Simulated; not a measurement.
Reactions of `C=C(CC)C(=O)O`.

Isolated molecules relaxed with PBE0-D4/def2-TZVP; ΔE leaves out vibrations. CCSD(T)/CBS is the MP2 limit (def2-TZVPP, def2-QZVPP) plus CCSD(T) − MP2 in def2-TZVPP, frozen cores. This one scheme is used for every species. Functionals use def2-TZVPP. B3LYP here is the variant with VWN-RPA as its local correlation; programs differ in this. def2 core potentials past Kr. For Sn outer-core shells are correlated without core-valence functions, which leaves a few kJ/mol of doubt a bond. Each species was taken in one conformer, which may not be the lowest.

```json
{"reaction": "`C=C(CC)C(=O)O` + `OC[SiH2]O` → `COC[SiH2]O` + `C=C(C)C(=O)O`", "B3LYP-D4 (kJ/mol)": "35"}
{"reaction": "`C=C(CC)C(=O)O` + `[OH][SnH2][SH]` → `C[O][SnH2][SH]` + `C=C(C)C(=O)O`", "B3LYP-D4 (kJ/mol)": "59"}
{"reaction": "`C=C(CC)C(=O)O` → `CC(=O)CC(C)=O`", "B3LYP-D4 (kJ/mol)": "13"}
{"reaction": "`C=C(CC)C(=O)O` + `O[SiH2][SiH3]` → `O=C(O)O[SiH2][SiH3]` + `C=CCC`", "B3LYP-D4 (kJ/mol)": "-5"}
{"reaction": "`C=C(CC)C(=O)O` + `OC(F)(F)F` → `CCOC(F)(F)F` + `C=CC(=O)O`", "B3LYP-D4 (kJ/mol)": "38"}
{"reaction": "`C=C(CC)C(=O)O` + SiH₄ → `C=C([SiH3])CC` + `O=CO`", "B3LYP-D4 (kJ/mol)": "6"}
{"reaction": "`C=C(CC)C(=O)O` + `C[SiH2]O` → `CCO[SiH2]C` + `C=CC(=O)O`", "B3LYP-D4 (kJ/mol)": "47"}
```

**Question.** Give the CCSD(T)/CBS values in the same order. (Estimate.)

**Answer.** Computed: 44, 66, 19, 1, 44, 6, 57 kJ/mol.

Largest T1 diagnostic: 0.016, for `O=CO`.

Wall times of runs on species here (5 to 15 atoms): PBE0-D4/def2-TZVPP single point (18 runs), 0.45 to 6.5 s each on 2 to 8 threads, plus one NVIDIA H100 GPU for 4 of the runs; PBE0-D4/def2-TZVP vibrational analysis (15 runs), 9 s to 3.7 min each on 2 to 8 threads, plus one NVIDIA H100 GPU for 2 of the runs. They ran on various AMD EPYC, Arm Neoverse and Intel Xeon processors (where recorded). Some hosts and some GPUs were shared, so the times are rough. The program was a development build.
